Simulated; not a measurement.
Two isomers of CH5FOSi2: A = `F[SiH]1C[SiH2]O1`, B = `O=C[SiH2][SiH2]F`.

Isolated molecules relaxed with PBE0-D4/def2-TZVP; ΔE leaves out vibrations. CBS: MP2 limit from def2 TZ/QZ plus the TZ coupled-cluster correction, frozen cores. DFT in def2-TZVPP. B3LYP here is the variant with VWN-RPA as its local correlation; programs differ in this. Each species was taken in one conformer, which may not be the lowest.

Question: Which is lower in electronic energy at CCSD(T)/CBS, and by how much? (An estimate is asked.)

Answer: The calculation gave: A, by 86.7 kcal/mol.

Question: Give E(B) − E(A) in kcal/mol with CCSD(T)/def2-TZVPP, B2PLYP, r2SCAN-D4, PBE0-D4, B3LYP, ωB97M-V, PBE-D4. (Best estimate.)

Answer: Computed: CCSD(T)/def2-TZVPP 84.6, B2PLYP 83.6, r2SCAN-D4 86.0, PBE0-D4 83.7, B3LYP 79.4, ωB97M-V 87.2, PBE-D4 77.8. None reverses the order clearly.

Largest T1 diagnostic: 0.015.

From PBE to PBE0 (25 % exact exchange), in def2-TZVPP and without D4, E(B) − E(A) moves by +6.0 kcal/mol. The D4 term adds +0.9 kcal/mol with B3LYP and +0.4 kcal/mol with PBE0; it sums over pairs of atoms, weighted by their polarisabilities, and B3LYP, whose exchange is more repulsive, gets the larger term.

Wall-clock times of runs on species here (10 atoms): PBE-D4/def2-TZVPP single point (2 runs), 1.9 to 2.4 s each; CCSD(T)/def2-TZVPP single point (2 runs), 92 s to 2.3 min each. They ran on 4 threads of Arm Neoverse V1 or Arm Neoverse V2. The hosts were shared, so the times are rough. The program was a development build.
